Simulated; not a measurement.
**Strength of the Si–Si bond: CH9NSi2 → CH6NSi + SiH3**

Species: CH9NSi2 `CN[SiH2][SiH3]`, singlet; CH6NSi `CN[SiH2]`, doublet; SiH3 (silyl radical) `[SiH3]`, doublet. 

Shapes, held fixed at every level: PBE0-D4/def2-TZVP. Flexible molecules stand in one conformer, not always the lowest. Programs: an electronic-structure code. The zero-point and thermal change to 298 K, harmonic and unscaled (PBE0-D4/def2-TZVP), is -10.5 kJ/mol.

Q: Estimate ΔH(298 K) of this reaction.

A: MP2/def2-TZVPP gives ΔH(298 K) = +302.2 kJ/mol; the levels span +219.6 to +311.0. The median of the levels is +290.5. Hartree–Fock misses the correlation of the pair that is broken and comes out low. No measured value is set beside it here. Open shells run unrestricted unless RO is named.

```json
{"level": "HF/def2-TZVPP", "kind": "Hartree–Fock", "ΔH(298 K) (kJ/mol)": "+219.6"}
{"level": "PBE-D4/def2-TZVPP", "kind": "GGA", "ΔH(298 K) (kJ/mol)": "+291.6"}
{"level": "B3LYP-D4/def2-TZVPP", "kind": "global hybrid", "ΔH(298 K) (kJ/mol)": "+290.5"}
{"level": "wB97M-V/def2-TZVPP", "kind": "range-separated hybrid", "ΔH(298 K) (kJ/mol)": "+311.0"}
{"level": "MP2/def2-SVP", "kind": "perturbation theory", "ΔH(298 K) (kJ/mol)": "+285.1"}
{"level": "CCSD(T)/def2-SVP", "kind": "coupled cluster or CI", "ΔH(298 K) (kJ/mol)": "+283.8"}
{"level": "MP2/def2-TZVPP", "kind": "perturbation theory", "ΔH(298 K) (kJ/mol)": "+302.2"}
```

Timing: 18 timed runs behind this (inputs of 4 to 13 atoms) took 0.41 s to 1.9 min of wall time each (median 3.6 s), on 2 to 4 threads of AMD EPYC 7R13 (where recorded). Among them: PBE-D4/def2-TZVPP single point (3 runs), 0.6 to 3.9 s each; PBE0-D4/def2-TZVP vibrational analysis (3 runs), 19 s to 1.9 min each. The times give a sense of scale, and aren't a controlled comparison. Some hosts were shared, so the times are rough. The program was a development build.
